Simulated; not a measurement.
Reactions of C₂H₇ClO₂Sn, SMILES `C[O][SnH]([Cl])[O]C`.

Computed with an electronic-structure code on PBE0-D4/def2-TZVP structures; ΔE is electronic, products minus reactants. CCSD(T)/CBS is the MP2 limit (def2-TZVPP, def2-QZVPP) plus CCSD(T) − MP2 in def2-TZVPP, frozen cores. This one scheme is used for every species. DFT in def2-TZVPP. def2 core potentials past Kr. For Se, Sn outer-core shells are correlated without core-valence functions, which leaves a few kJ/mol of doubt a bond. Scalar relativity is left out up to krypton. One conformer a species, not always the lowest.

| reaction | CCSD(T)/CBS(def2) (kcal/mol) |
| --- | --- |
| `C[O][SnH]([Cl])[O]C` + H₂O → `C[O][SnH]([OH])[Cl]` + CH₃OH | 0.9 |
| `C[O][SnH]([Cl])[O]C` + `C[Se]B(O)O` → `CC[Se]B(O)O` + `C[O][SnH]([OH])[Cl]` | -14.8 |
| `C[O][SnH]([Cl])[O]C` + NH₃ → `C[O][SnH]([NH2])[O]C` + HCl | ? |
| `C[O][SnH]([Cl])[O]C` + `CCC(N)=O` → `CC(C)C(N)=O` + `C[O][SnH]([OH])[Cl]` | -14.9 |
| `C[O][SnH]([Cl])[O]C` + H–F → `C[O][SnH]([F])[O]C` + HCl | 9.1 |
| `C[O][SnH]([Cl])[O]C` + `O[SiH3]` → `C[O][SnH]([Cl])[O][SiH3]` + CH₃OH | -5.3 |
| `C[O][SnH]([Cl])[O]C` → `C[O][Sn][Cl]` + CH₃OH | ? |
| `C[O][SnH]([Cl])[O]C` + `O[Si](Cl)(Cl)Cl` → `CO[Si](Cl)(Cl)Cl` + `C[O][SnH]([OH])[Cl]` | -1.6 |

(1) Fill in the missing values. (Best estimate.)

Largest T1 diagnostic: 0.017, for `C[O][Sn][Cl]`.

Answers

(1) The program gave: `C[O][SnH]([Cl])[O]C` + NH₃ → `C[O][SnH]([NH2])[O]C` + HCl: +23.2 kcal/mol; `C[O][SnH]([Cl])[O]C` → `C[O][Sn][Cl]` + CH₃OH: -4.9 kcal/mol.

Wall-clock times of runs on species here (2 to 15 atoms): CCSD(T)/def2-QZVPP single point (5 runs), 0.75 to 87 s each on 2 threads; PBE0-D4/def2-TZVP relaxation (18 runs), 0.65 s to 3 min each on 2 to 4 threads, plus one NVIDIA H100 GPU for 8 of the runs. They ran on various AMD EPYC, Arm Neoverse and Intel Xeon processors (where recorded). Some hosts and some GPUs were shared, so the times are rough. The program was a development build.
